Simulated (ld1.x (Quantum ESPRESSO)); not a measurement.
# PBEsol ultrasoft dataset for I (Z = 53), fully relativistic all-electron reference.

ld1.x (Quantum ESPRESSO) 7.5 was run on this input:

```
&input
   title='I', zed=53., rel=2, dft='PBESOL', iswitch=3,
   config='[Kr] 4d10 5s2 5p5', rel_dist='average',
   nld=5, rlderiv=1.55, eminld=-15.0, emaxld=5.0, deld=0.04
 /
 &inputp
   pseudotype=3, tm=.true., lloc=-1, rcloc=1.20,
   nlcc=.false.,
   file_pseudopw='I.UPF', file_wfcaegen='ae.wfc', file_wfcncgen='nc.wfc', file_beta='beta', file_chi='chi', file_wfcusgen='us.wfc'
 /
6
4S  1  0   2.00   0.00  1.05  1.15  0.0
5S  2  0   2.00   0.00  1.05  1.15  0.0
4P  2  1   6.00   0.00  1.10  1.40  0.0
5P  3  1   5.00   0.00  1.10  1.40  0.0
4D  3  2  10.00   0.00  1.05  1.10  0.0
4D  3  2   0.00   0.75  1.05  1.10  0.0
 &test
   configts(1)='4s2 4p6 4d10 5s2 5p5'
 /
```

Command:

```bash
ld1.x < I.in > I.out
```

Output (shortened: banner, matrices, multipoles, cross overlaps and the repeated all-electron block are left out):

```
Program LD1 v.7.5
     --------------------------- All-electron run ----------------------------

     I
     dirac relativistic calculation

     atomic number is 53.00
     dft =PBESOL   lsd =0 sic =0 latt =0  beta=0.20 tr2=1.0E-14
     Exchange-correlation= PBESOL
                           (   1   4  10   8   0   0   0)
     mesh =1247 r(mesh) =  99.95380 a.u. xmin = -7.00 dx = 0.01250
     1 Ry =  13.60569312 eV, c = 137.03599908

     n l j   nl                  e(Ry)          e(Ha)          e(eV)
     Spin orbit split results
     1 0 0.5 1S 1( 2.00)     -2421.3704     -1210.6852    -32944.4226
     2 0 0.5 2S 1( 2.00)      -373.9995      -186.9997     -5088.5218
     2 1 0.5 2P 1( 2.00)      -350.9430      -175.4715     -4774.8226
     2 1 1.5 2P 1( 4.00)      -329.0030      -164.5015     -4476.3133
     3 0 0.5 3S 1( 2.00)       -75.4685       -37.7342     -1026.8006
     3 1 0.5 3P 1( 2.00)       -65.9352       -32.9676      -897.0945
     3 1 1.5 3P 1( 4.00)       -61.8071       -30.9035      -840.9280
     4 0 0.5 4S 1( 2.00)       -13.2406        -6.6203      -180.1472
     4 1 0.5 4P 1( 2.00)        -9.9137        -4.9569      -134.8834
     4 1 1.5 4P 1( 4.00)        -9.1071        -4.5536      -123.9089
     3 2 1.5 3D 1( 4.00)       -44.9983       -22.4991      -612.2324
     3 2 2.5 3D 1( 6.00)       -44.1299       -22.0649      -600.4172
     4 2 1.5 4D 1( 4.00)        -3.7613        -1.8806       -51.1748
     4 2 2.5 4D 1( 6.00)        -3.6351        -1.8176       -49.4583
     5 0 0.5 5S 1( 2.00)        -1.2808        -0.6404       -17.4267
     5 1 0.5 5P 1( 1.67)        -0.5730        -0.2865        -7.7963
     5 1 1.5 5P 1( 3.33)        -0.4986        -0.2493        -6.7844
     Averaged results
     1 0     1S 1( 2.00)     -2421.3704     -1210.6852    -32944.4226
     2 0     2S 1( 2.00)      -373.9995      -186.9997     -5088.5218
     2 1     2P 1( 6.00)      -336.3163      -168.1582     -4575.8164
     3 0     3S 1( 2.00)       -75.4685       -37.7342     -1026.8006
     3 1     3P 1( 6.00)       -63.1831       -31.5916      -859.6502
     4 0     4S 1( 2.00)       -13.2406        -6.6203      -180.1472
     4 1     4P 1( 6.00)        -9.3760        -4.6880      -127.5670
     3 2     3D 1(10.00)       -44.4772       -22.2386      -605.1433
     4 2     4D 1(10.00)        -3.6856        -1.8428       -50.1449
     5 0     5S 1( 2.00)        -1.2808        -0.6404       -17.4267
     5 1     5P 1( 5.00)        -0.5234        -0.2617        -7.1217

     final scf error:  4.4E-15 reached in  25 iterations

     Etot =  -14232.107667 Ry,   -7116.053834 Ha, -193637.689417 eV

     Ekin =   15084.772060 Ry,    7542.386030 Ha,  205238.779476 eV
     Encl =  -34596.119886 Ry,  -17298.059943 Ha, -470704.190418 eV
     Eh   =    5636.411495 Ry,    2818.205748 Ha,   76687.285120 eV
     Exc  =    -357.171336 Ry,    -178.585668 Ha,   -4859.563595 eV

     normalization and overlap integrals

     s(1S/1S) =  1.000000  <r> =   0.0272  <r2> =    0.0010  r(max) =   0.0175
     s(2S/2S) =  1.000000  <r> =   0.1168  <r2> =    0.0161  r(max) =   0.0995
     s(2P/2P) =  1.000000  <r> =   0.0985  <r2> =    0.0119  r(max) =   0.0765
     s(2P/2P) =  1.000000  <r> =   0.1042  <r2> =    0.0132  r(max) =   0.0814
     s(3S/3S) =  1.000000  <r> =   0.3140  <r2> =    0.1128  r(max) =   0.2843
     s(3P/3P) =  1.000000  <r> =   0.3042  <r2> =    0.1075  r(max) =   0.2738
     s(3P/3P) =  1.000000  <r> =   0.3157  <r2> =    0.1156  r(max) =   0.2843
     s(4S/4S) =  1.000000  <r> =   0.7401  <r2> =    0.6191  r(max) =   0.6820
     s(4P/4P) =  1.000000  <r> =   0.7729  <r2> =    0.6811  r(max) =   0.6992
     s(4P/4P) =  1.000000  <r> =   0.8013  <r2> =    0.7320  r(max) =   0.7259
     s(3D/3D) =  1.000000  <r> =   0.2866  <r2> =    0.0973  r(max) =   0.2299
     s(3D/3D) =  1.000000  <r> =   0.2902  <r2> =    0.0996  r(max) =   0.2327
     s(4D/4D) =  1.000000  <r> =   0.9153  <r2> =    0.9818  r(max) =   0.7728
     s(4D/4D) =  1.000000  <r> =   0.9269  <r2> =    1.0070  r(max) =   0.7825
     s(5S/5S) =  1.000000  <r> =   1.9644  <r2> =    4.3777  r(max) =   1.6984
     s(5P/5P) =  1.000000  <r> =   2.3865  <r2> =    6.5799  r(max) =   1.9733
     s(5P/5P) =  1.000000  <r> =   2.5106  <r2> =    7.2953  r(max) =   2.0487

     ------------------------ End of All-electron run ------------------------

     --------------------- Generating US pseudopotential ---------------------

      Generating local potential from pseudized AE potential:
      Matching radius rcloc =   1.2000

      Local pseudo, rcloc= 1.197 Estimated cut-off energy=    17.44 Ry

     Fully relativistic calculation: |psi|^2

     Wfc 4S LC norm =  0.99930925 SC norm =  0.00069046 missing  0.00000029

     Wfc 5S LC norm =  0.99988422 SC norm =  0.00010745 missing  0.00000833

     Wfc 4P LC norm =  0.99937181 SC norm =  0.00062792 missing  0.00000026

     Wfc 4P LC norm =  0.99940767 SC norm =  0.00059134 missing  0.00000099

     Wfc 5P LC norm =  0.99992221 SC norm =  0.00007638 missing  0.00000141

     Wfc 5P LC norm =  0.99992977 SC norm =  0.00005841 missing  0.00001182

     Wfc 4D LC norm =  0.99955078 SC norm =  0.00044895 missing  0.00000027

     Wfc 4D LC norm =  0.99956027 SC norm =  0.00043508 missing  0.00000465

      Wfc   4S  rcut= 1.056  Using Troullier-Martins method
      Wfc-us  4S rcutus= 1.138  Estimated cut-off energy=    42.28 Ry

      Wfc   5S  rcut= 1.056  Using Troullier-Martins method
      Wfc-us  5S rcutus= 1.138  Estimated cut-off energy=    84.55 Ry

      Wfc   4P  rcut= 1.110  Using Troullier-Martins method
      Wfc-us  4P rcutus= 1.391  Estimated cut-off energy=    45.61 Ry

      Wfc   4P  rcut= 1.110  Using Troullier-Martins method
      Wfc-us  4P rcutus= 1.391  Estimated cut-off energy=    45.28 Ry

      Wfc   5P  rcut= 1.110  Using Troullier-Martins method
      Wfc-us  5P rcutus= 1.391  Estimated cut-off energy=    85.58 Ry

      Wfc   5P  rcut= 1.110  Using Troullier-Martins method
      Wfc-us  5P rcutus= 1.391  Estimated cut-off energy=    84.82 Ry

      Wfc   4D  rcut= 1.056  Using Troullier-Martins method
      Wfc-us  4D rcutus= 1.110  Estimated cut-off energy=    94.77 Ry

      Wfc   4D  rcut= 1.056  Using Troullier-Martins method
      Wfc-us  4D rcutus= 1.110  Estimated cut-off energy=    94.62 Ry

      Wfc   4D  rcut= 1.056  Using Troullier-Martins method
      Wfc-us  4D rcutus= 1.110  Estimated cut-off energy=   126.19 Ry

      Wfc   4D  rcut= 1.056  Using Troullier-Martins method
      Wfc-us  4D rcutus= 1.110  Estimated cut-off energy=   123.31 Ry

     ------------------- End of pseudopotential generation -------------------

     Computing logarithmic derivative in   1.54647

       Warning: n=2, l=1 expected 0 nodes, found 1
       Setting wfc to zero for this iteration
       (This warning will only be printed once per wavefunction)

       Warning: n=3, l=2 expected 0 nodes, found 1
       Setting wfc to zero for this iteration
       (This warning will only be printed once per wavefunction)

     Message from routine run_pseudo:
     Warning: convergence not achieved
     Computing logarithmic derivative in   1.54647
     Computing the partial wave expansion
     R is outside the sphere for l=    0 j= 0.50
     R is outside the sphere for l=    0 j= 0.50
     R is outside the sphere for l=    1 j= 0.50
     R is outside the sphere for l=    1 j= 0.50
     R is outside the sphere for l=    1 j= 1.50
     R is outside the sphere for l=    1 j= 1.50
     R is outside the sphere for l=    2 j= 1.50
     R is outside the sphere for l=    2 j= 1.50
     R is outside the sphere for l=    2 j= 2.50
     R is outside the sphere for l=    2 j= 2.50

     ---------------------- Testing the pseudopotential ----------------------

     I
     dirac relativistic calculation

     atomic number is 53.00   valence charge is 25.00
     dft =PBESOL   lsd =0 sic =0 latt =0  beta=0.20 tr2=1.0E-14
     mesh =1247 r(mesh) =  99.95380 xmin = -7.00 dx = 0.01250

     n l  j  nl             e AE (Ry)       e PS (Ry)    De AE-PS (Ry)
     1 0 0.5 4S   1( 2.00)      -13.24058      -13.99078        0.75020  !
     2 1 0.5 4P   1( 2.00)       -9.91375      -10.65244        0.73869  !
     2 1 1.5 4P   1( 4.00)       -9.10713       -9.83613        0.72900  !
     3 2 1.5 4D   1( 4.00)       -3.76128       -4.44733        0.68606  !
     3 2 2.5 4D   1( 6.00)       -3.63512       -4.32092        0.68580  !
     2 0 0.5 5S   1( 2.00)       -1.28084       -1.03158       -0.24926  !
     3 1 0.5 5P   1( 1.67)       -0.57302       -0.55073       -0.02229  !
     3 1 1.5 5P   1( 3.33)       -0.49865       -0.50159        0.00294

     eps = 4.3E-11  iter =201

     Etot =  -14232.107667 Ry,   -7116.053834 Ha, -193637.689417 eV
     Etotps =  -592.942813 Ry,    -296.471406 Ha,   -8067.397947 eV

     Ekin =     211.299782 Ry,     105.649891 Ha,    2874.879990 eV
     Encl =   -1231.776530 Ry,    -615.888265 Ha,  -16759.173470 eV
     Ehrt =     469.046992 Ry,     234.523496 Ha,    6381.709430 eV
     Ecxc =     -42.085847 Ry,     -21.042924 Ha,    -572.607119 eV
     Epseu=       0.572791 Ry,       0.286396 Ha,       7.793223 eV

     ---------------------- End of pseudopotential test ----------------------
```

A Bessel basis up to 400 Ry misses an occupied level by 3.20 Ry, so cutoffs and ghosts were not judged. Its overlap operator is not positive definite in a basis up to 400 Ry (lowest eigenvalue p1/2 -0.24, p3/2 -0.14), so the file is unfit for use: the generalised eigenproblem breaks down once the basis is large enough, and its test numbers describe a broken file. The potential misses its own reference levels by up to 10.2 eV, so it is not fit for use.

Generation and configuration tests took about 2.2 s on one core of a shared server CPU.
